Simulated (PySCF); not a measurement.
PySCF input (M06-2X/def2-TZVPD):

```python
from pyscf import gto, scf, dft

mol = gto.M(
    atom='''
    Ge   -0.01666714   -0.01482603   -0.00106166
    O    -1.31849404   -1.17284874   -0.08398536
    F    -0.21855309    1.53016977   -0.58608032
    F     1.44980874   -0.43492277    0.66450878
    ''',
    basis='def2-tzvpd',
    charge=1,
    spin=1,
    verbose=4,
)

mf = dft.UKS(mol, xc='m062x').density_fit(auxbasis='def2-universal-jkfit')
mf.grids.level = 4
mf.conv_tol = 1e-9
mf.max_cycle = 100
mf.max_memory = 1500
mf.kernel()
if not mf.converged:
    mf = mf.newton()
    mf.kernel(mf.make_rdm1())
for _ in range(2):
    mo, _, stable, _ = mf.stability(return_status=True)
    if stable:
        break
    mf.kernel(mf.make_rdm1(mo, mf.mo_occ))
mf.analyze()
```

Output:

```
PySCF version 2.14.0

[INPUT] verbose = 4
[INPUT] num. atoms = 4
[INPUT] num. electrons = 57
[INPUT] charge = 1
[INPUT] spin (= nelec alpha-beta = 2S) = 1
[INPUT] symmetry False subgroup None
[INPUT] Mole.unit = angstrom
[INPUT] Symbol           X                Y                Z      unit          X                Y                Z       unit  Magmom
[INPUT]  1 Ge    -0.016667140000  -0.014826030000  -0.001061660000 AA   -0.031496329880  -0.028017136215  -0.002006246637 Bohr   0.0
[INPUT]  2 O     -1.318494040000  -1.172848740000  -0.083985360000 AA   -2.491592632471  -2.216362904141  -0.158709328873 Bohr   0.0
[INPUT]  3 F     -0.218553090000   1.530169770000  -0.586080320000 AA   -0.413005483777   2.891601789389  -1.107531291797 Bohr   0.0
[INPUT]  4 F      1.449808740000  -0.434922770000   0.664508780000 AA    2.739741451601  -0.821884920637   1.255739601569 Bohr   0.0

nuclear repulsion = 301.497162438479
number of shells = 60
number of NR pGTOs = 271
number of NR cGTOs = 174
basis = def2-tzvpd
ecp = {}

******** <class 'pyscf.df.df_jk.DFUKS'> ********
method = DFUKS
initial guess = minao
damping factor = 0
level_shift factor = 0
DIIS = <class 'pyscf.scf.diis.CDIIS'>
diis_start_cycle = 1
diis_space = 8
diis_damp = 0
SCF conv_tol = 1e-09
SCF conv_tol_grad = None
SCF max_cycles = 100
direct_scf = False
number electrons alpha = 29  beta = 28
XC library pyscf.dft.libxc version 7.1.2
    S. Lehtola, C. Steigemann, M. J. T. Oliveira, and M. A. L. Marques,  SoftwareX 7, 1–5 (2018)
XC functionals = m062x
    Y. Zhao and D. G. Truhlar,  Theor. Chem. Acc. 120, 215 (2008)
    Y. Zhao and D. G. Truhlar,  Theor. Chem. Acc. 120, 215 (2008)
radial grids:
    Treutler-Ahlrichs [JCP 102, 346 (1995); DOI:10.1063/1.469408] (M4) radial grids

becke partition: Becke, JCP 88, 2547 (1988); DOI:10.1063/1.454033
pruning grids: <function nwchem_prune>
grids dens level: 4
symmetrized grids: False
atomic radii adjust function: <function treutler_atomic_radii_adjust>
small_rho_cutoff = 0
Set gradient conv threshold to 3.16228e-05
tot grids = 116120
******** <class 'pyscf.df.df.DF'> ********
auxbasis = def2-universal-jkfit
init E= -2351.45202910165
  alpha nocc = 29  HOMO = -0.43121584028246  LUMO = -0.138718425814666
  beta  nocc = 28  HOMO = -0.436354339379239  LUMO = -0.43121584028246

WARN: HOMO -0.43121584028246 >= LUMO -0.43121584028246

[...]
  beta  nocc = 28  HOMO = -0.72180671002484  LUMO = -0.422190471535089
  HOMO = -0.721806710025  LUMO = -0.422190471535  gap/eV = 8.15297
Extra cycle  E= -2351.57600874302  delta_E= -2.27e-12  |g|= 1.01e-06  |ddm|= 2.03e-06
converged SCF energy = -2351.57600874302  <S^2> = 0.75525913  2S+1 = 2.0052522
uhf_internal: lowest eigs of H = [0.02173136 0.17277542 0.39422088]
<class 'pyscf.df.df_jk.DFUKS'> wavefunction is stable in the internal stability analysis
**** SCF Summaries ****
Total Energy =                       -2351.576008743021703
Nuclear Repulsion Energy =             301.497162438479279
One-electron Energy =                -3859.613124544808215
Two-electron Energy =                 1206.539953363307177
Two-electron Coulomb Energy =         1314.813010421082026
DFT Exchange-Correlation Energy =     -108.273057057774906
HOMO-LUMO gap [eV] =                     8.152973123404994
**** MO energy ****
                             alpha | beta                alpha | beta
MO #1   energy= -401.440248502007  | -401.440411487353  occ= 1 | 1
MO #2   energy= -50.9432618772883  | -50.9432345545428  occ= 1 | 1
MO #3   energy= -45.4706206624709  | -45.4707535664554  occ= 1 | 1
MO #4   energy= -45.4661859426688  | -45.4660055848705  occ= 1 | 1
MO #5   energy= -45.4660263792748  | -45.4659330930478  occ= 1 | 1
MO #6   energy= -25.5471200260505  | -25.5470687435735  occ= 1 | 1
MO #7   energy= -25.5471175890272  | -25.5470659893052  occ= 1 | 1
MO #8   energy= -20.0287453662542  | -20.0121923392421  occ= 1 | 1
MO #9   energy= -6.91376310007569  | -6.91399394258151  occ= 1 | 1
MO #10  energy= -5.08493411721283  | -5.08527330861818  occ= 1 | 1
MO #11  energy= -5.07460601548506  | -5.07435353463274  occ= 1 | 1
MO #12  energy= -5.07371691059904  | -5.07380017204157  occ= 1 | 1
MO #13  energy= -1.82920892729744  | -1.829290402143    occ= 1 | 1
MO #14  energy= -1.82488550551541  | -1.82350417073255  occ= 1 | 1
MO #15  energy= -1.81855955705775  | -1.81857286941197  occ= 1 | 1
MO #16  energy= -1.81763600634655  | -1.81781770454642  occ= 1 | 1
MO #17  energy= -1.81754045493219  | -1.81676978348056  occ= 1 | 1
MO #18  energy= -1.6210731974624   | -1.62074511558713  occ= 1 | 1
MO #19  energy= -1.60351980337021  | -1.60319785946759  occ= 1 | 1
MO #20  energy= -1.43460879096082  | -1.34889118103293  occ= 1 | 1
MO #21  energy= -0.945603963349477 | -0.941107256707788 occ= 1 | 1
MO #22  energy= -0.869568813340247 | -0.860534358992269 occ= 1 | 1
MO #23  energy= -0.846791026328756 | -0.839207016550389 occ= 1 | 1
MO #24  energy= -0.837137378092971 | -0.836605174593272 occ= 1 | 1
MO #25  energy= -0.814861737688448 | -0.812153696204674 occ= 1 | 1
MO #26  energy= -0.811747414166844 | -0.808068682383321 occ= 1 | 1
MO #27  energy= -0.805879065477433 | -0.767690413411177 occ= 1 | 1
MO #28  energy= -0.79209943831787  | -0.72180671002484  occ= 1 | 1
MO #29  energy= -0.75948384338074  | -0.422190471535089 occ= 1 | 0
MO #30  energy= -0.347784960476169 | -0.34071709922275  occ= 0 | 0
MO #31  energy= -0.309033391044065 | -0.305431536734254 occ= 0 | 0
MO #32  energy= -0.149838595667452 | -0.140815205211122 occ= 0 | 0
MO #33  energy= -0.136034859483432 | -0.132374241761492 occ= 0 | 0
MO #34  energy= -0.126120666686914 | -0.126206050785831 occ= 0 | 0
MO #35  energy= -0.0869614836492489 | -0.0875782137934464 occ= 0 | 0
MO #36  energy= -0.0743879997979025 | -0.076693315130891 occ= 0 | 0
MO #37  energy= -0.067500192687093 | -0.0685086201078679 occ= 0 | 0
MO #38  energy= -0.062854406556896 | -0.0618683009551369 occ= 0 | 0
MO #39  energy= -0.0557212848942569 | -0.0560508228192949 occ= 0 | 0
MO #40  energy= -0.0552004862704753 | -0.0554159357744678 occ= 0 | 0
MO #41  energy= -0.0500716253916098 | -0.0450911965701434 occ= 0 | 0
MO #42  energy= -0.0361638611470106 | -0.0336772527222781 occ= 0 | 0
MO #43  energy= -0.00608550796733931 | -0.0142774493810665 occ= 0 | 0
MO #44  energy= 0.00441510136485734 | 0.00341263934936883 occ= 0 | 0
MO #45  energy= 0.0142315687550564 | 0.0132615460114535 occ= 0 | 0
MO #46  energy= 0.0183386063813863 | 0.0198491190428492 occ= 0 | 0
MO #47  energy= 0.0656760865267252 | 0.0636178121667473 occ= 0 | 0
MO #48  energy= 0.0666008012564334 | 0.0672039562680624 occ= 0 | 0
MO #49  energy= 0.0980281010848083 | 0.090748154970637  occ= 0 | 0
MO #50  energy= 0.142133250513097  | 0.142034726233569  occ= 0 | 0
MO #51  energy= 0.150172672679025  | 0.148242763235767  occ= 0 | 0
MO #52  energy= 0.153046241457627  | 0.151523570220799  occ= 0 | 0
MO #53  energy= 0.15365216922572   | 0.154391384540755  occ= 0 | 0
MO #54  energy= 0.173356150437499  | 0.173108239225545  occ= 0 | 0
MO #55  energy= 0.175739196397052  | 0.182639421536711  occ= 0 | 0
MO #56  energy= 0.201785292665454  | 0.200361191472746  occ= 0 | 0
MO #57  energy= 0.210736946346263  | 0.209620763272106  occ= 0 | 0
MO #58  energy= 0.248283797395942  | 0.236512608371889  occ= 0 | 0
MO #59  energy= 0.276735303112599  | 0.264263116815344  occ= 0 | 0
MO #60  energy= 0.299859251427113  | 0.289255840922261  occ= 0 | 0
MO #61  energy= 0.307406734110782  | 0.304523801853175  occ= 0 | 0
MO #62  energy= 0.322745122814811  | 0.322762608917418  occ= 0 | 0
MO #63  energy= 0.33530993752854   | 0.334794669516121  occ= 0 | 0
MO #64  energy= 0.344076516206059  | 0.338755143594458  occ= 0 | 0
MO #65  energy= 0.349576776377646  | 0.350529943743986  occ= 0 | 0
MO #66  energy= 0.363804572873418  | 0.365926468913112  occ= 0 | 0
MO #67  energy= 0.376176276786727  | 0.376204588506047  occ= 0 | 0
MO #68  energy= 0.45619859707773   | 0.452957904861102  occ= 0 | 0
MO #69  energy= 0.457113883862342  | 0.456263736971717  occ= 0 | 0
MO #70  energy= 0.457145690302204  | 0.457442779471899  occ= 0 | 0
MO #71  energy= 0.464815170248555  | 0.460536732317767  occ= 0 | 0
MO #72  energy= 0.495064859537107  | 0.491997452052137  occ= 0 | 0
MO #73  energy= 0.525547657343014  | 0.527714639818647  occ= 0 | 0
MO #74  energy= 0.539740062744951  | 0.541353230116428  occ= 0 | 0
MO #75  energy= 0.574231208156491  | 0.576271620618236  occ= 0 | 0
MO #76  energy= 0.609403272994183  | 0.606334201789642  occ= 0 | 0
MO #77  energy= 0.61491460889774   | 0.616039586627394  occ= 0 | 0
MO #78  energy= 0.672024013580495  | 0.666758248855548  occ= 0 | 0
MO #79  energy= 0.699244115791419  | 0.701393123119566  occ= 0 | 0
MO #80  energy= 0.701575335643058  | 0.702288968165671  occ= 0 | 0
MO #81  energy= 0.768715235454198  | 0.769684609524375  occ= 0 | 0
MO #82  energy= 0.779708849303615  | 0.778226228900638  occ= 0 | 0
MO #83  energy= 0.801409795629111  | 0.801604311948671  occ= 0 | 0
MO #84  energy= 0.801579204334321  | 0.801793115374033  occ= 0 | 0
MO #85  energy= 0.831623715704517  | 0.82405413105692   occ= 0 | 0
MO #86  energy= 0.872368402472151  | 0.873057355106599  occ= 0 | 0
MO #87  energy= 0.875074953934041  | 0.873663021602169  occ= 0 | 0
MO #88  energy= 0.91724809713573   | 0.918989961917298  occ= 0 | 0
MO #89  energy= 0.942488040431631  | 0.939743807995171  occ= 0 | 0
MO #90  energy= 0.952139728969904  | 0.955252377120705  occ= 0 | 0
MO #91  energy= 0.979134056768325  | 0.975045661453518  occ= 0 | 0
MO #92  energy= 1.01405178400498   | 1.01589014450653   occ= 0 | 0
MO #93  energy= 1.03246078591037   | 1.0330932267946    occ= 0 | 0
MO #94  energy= 1.03800564870949   | 1.04358002061789   occ= 0 | 0
MO #95  energy= 1.06051335734004   | 1.05482306691225   occ= 0 | 0
MO #96  energy= 1.0722929575396    | 1.07416984179816   occ= 0 | 0
MO #97  energy= 1.08579607001433   | 1.08677885292159   occ= 0 | 0
MO #98  energy= 1.13210605510588   | 1.13739117027826   occ= 0 | 0
MO #99  energy= 1.36215111124811   | 1.37576288938553   occ= 0 | 0
MO #100 energy= 1.49150836014423   | 1.52030603675961   occ= 0 | 0
MO #101 energy= 1.57554918431966   | 1.60308211834023   occ= 0 | 0
MO #102 energy= 1.71191011925116   | 1.71743850962302   occ= 0 | 0
MO #103 energy= 1.71433246863028   | 1.73502749518951   occ= 0 | 0
MO #104 energy= 1.90185338906297   | 1.91396550438775   occ= 0 | 0
[...]
```
